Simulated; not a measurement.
Os2+, 74 electrons, occupied as [Xe] 4f14 5d5.5 6p0.5 (fractional occupations, a model configuration). Calculated with a radial shooting solver on a logarithmic mesh with Libxc functionals: Dirac Kohn-Sham, BLYP, spin-unpolarised, spherical densities, finite nucleus; open shells are shared between the two j in proportion to 2j + 1; Fermi nuclear charge, rms radius 5.4126 fm.

Radial electron density D(r) = 4 pi r^2 rho(r):

```
   r/bohr * D(r) (the largest magnitude, 140, reaches the edge; | marks zero)
0.0006608 | *
0.0007693 | *
0.0008955 |  *
 0.001051 |   *
 0.001223 |    *
 0.001424 |     *
 0.001658 |      *
 0.001946 |        *
 0.002265 |          *
 0.002637 |             *
  0.00307 |                *
 0.003574 |                   *
 0.004194 |                      *
 0.004883 |                          *
 0.005684 |                              *
 0.006617 |                                  *
 0.007765 |                                     *
  0.00904 |                                        *
  0.01052 |                                         *
  0.01225 |                                          *
  0.01426 |                                         *
  0.01674 |                                        *
  0.01949 |                                      *
  0.02268 |                                     *
  0.02641 |                                     *
  0.03099 |                                        *
  0.03608 |                                            *
    0.042 |                                                 *
  0.04889 |                                                     *
  0.05692 |                                                      *
   0.0668 |                                                   *
  0.07776 |                                              *
  0.09053 |                                           *
   0.1054 |                                          *
   0.1237 |                                              *
    0.144 |                                                  *
   0.1676 |                                                 *
   0.1951 |                                          *
   0.2272 |                                *
   0.2666 |                          *
   0.3103 |                           *
   0.3613 |                              *
   0.4206 |                               *
   0.4936 |                          *
   0.5746 |                   *
   0.6689 |             *
   0.7787 |         *
   0.9066 |       *
    1.064 |      *
    1.239 |    *
    1.442 |   *
    1.679 | *
     1.97 |*
    2.293 |*
     2.67 *
    3.108 *
    3.618 *
    4.246 *
    4.943 *
    5.754 *
    6.699 *
    7.861 *
    9.152 *
```

D(r) has 4 maxima, at r = 0.0121, 0.0547, 0.151, 0.401 bohr, and minima at 0.0236, 0.0981, 0.282 bohr, inside which lie 2.03, 11.10, 29.89 electrons.

The run behind this took 0.24 s of wall time on one thread (processor not recorded).
